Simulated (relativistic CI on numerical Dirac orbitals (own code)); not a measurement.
# Sensitivity of the levels of Ra XXXII to α and to the nuclear radius

Computed by Dirac-Coulomb-Breit CI, separate exchange-only KLI orbitals for each configuration, derivatives by finite differences, unscaled Slater integrals, QED left out (own radial code, finite nucleus).

Configuration list (outside the closed core [Ar] 3d10): 4s²4p⁶4d¹⁰4f¹¹, 4s²4p⁶4d¹⁰4f¹⁰5s, 4s²4p⁶4d⁹4f¹², 4s²4p⁶4d¹⁰4f⁹5s², 4s²4p⁶4d⁸4f¹³, 4s²4p⁵4d¹⁰4f¹², 4s4p⁶4d¹⁰4f¹², 4s²4p⁴4d¹⁰4f¹³. Levels of other configurations are missing.

With x = (α/α₀)² − 1 an excitation energy changes as ω = ω₀ + qx; K = 2q/ω₀ is the relative enhancement. Terms are leading LS components, so labels can repeat. The field-shift factor is F = δν/δ⟨r²⟩ for the transition from the lowest level.

Lowest level 4s²4p⁶4d¹⁰4f¹¹ ⁴I°15/2.

```tsv
Level	ω₀ (cm⁻¹)	q (cm⁻¹)	F (GHz/fm²)
4s²4p⁶4d¹⁰4f¹¹ ²G°9/2	32796.9	-3475	0.359
4s²4p⁶4d¹⁰4f¹¹ ²H°11/2	42086.6	3674	1.06
4s²4p⁶4d¹⁰4f¹¹ ²P°3/2	51224.2	-1950	0.841
4s²4p⁶4d¹⁰4f¹¹ ⁴I°13/2	62745.3	63400	5.7
4s²4p⁶4d¹⁰4f¹¹ ²D°5/2	84399.8	10770	2.37
4s²4p⁶4d¹⁰4f¹¹ ²H°9/2	91082.7	65200	6.36
4s²4p⁶4d¹⁰4f¹¹ ⁴F°7/2	99258.6	36570	4.53
4s²4p⁶4d¹⁰4f¹¹ ⁴G°11/2	99931.3	65130	6.55
4s²4p⁶4d¹⁰4f¹¹ ²G°7/2	106087.9	40690	4.95
4s²4p⁶4d¹⁰4f¹¹ ⁴S°3/2	107110.1	63710	6.55
4s²4p⁶4d¹⁰4f¹¹ ²K°15/2	113764.0	56460	6.22
4s²4p⁶4d¹⁰4f¹¹ ⁴G°9/2	121031.0	65740	6.98
4s²4p⁶4d¹⁰4f¹¹ ²D°5/2	131737.9	52950	6.29
4s²4p⁶4d¹⁰4f¹¹ ²P°1/2	135306.7	63740	7.1
4s²4p⁶4d¹⁰4f¹¹ ²I°13/2	141769.9	64460	7.32
4s²4p⁶4d¹⁰4f¹¹ ²H°11/2	143673.7	108000	10.4
4s²4p⁶4d¹⁰4f¹¹ ⁴D°3/2	149432.1	72620	8.02
4s²4p⁶4d¹⁰4f¹¹ ⁴G°5/2	152697.0	70650	7.97
4s²4p⁶4d¹⁰4f¹¹ ⁴D°7/2	153696.4	65100	7.57
4s²4p⁶4d¹⁰4f¹¹ ²I°11/2	153962.7	67680	7.78
4s²4p⁶4d¹⁰4f¹¹ ²L°17/2	157984.7	57380	7.15
4s²4p⁶4d¹⁰4f¹¹ ⁴I°9/2	158848.8	125200	11.9
4s²4p⁶4d¹⁰4f¹¹ ²G°7/2	183500.1	121200	12.1
```

At this charge energies of transitions that change n are usually good to better than 1 %, and those within a shell (Δn = 0) to a few per cent. Terms inside the open d or f shell come out 10 to 20 % too wide with unscaled integrals.

Task: Which transition from the lowest level has the largest |K|?

Result: 4s²4p⁶4d¹⁰4f¹¹ ⁴I°13/2 at 62745.3 cm⁻¹, K = 2.02.
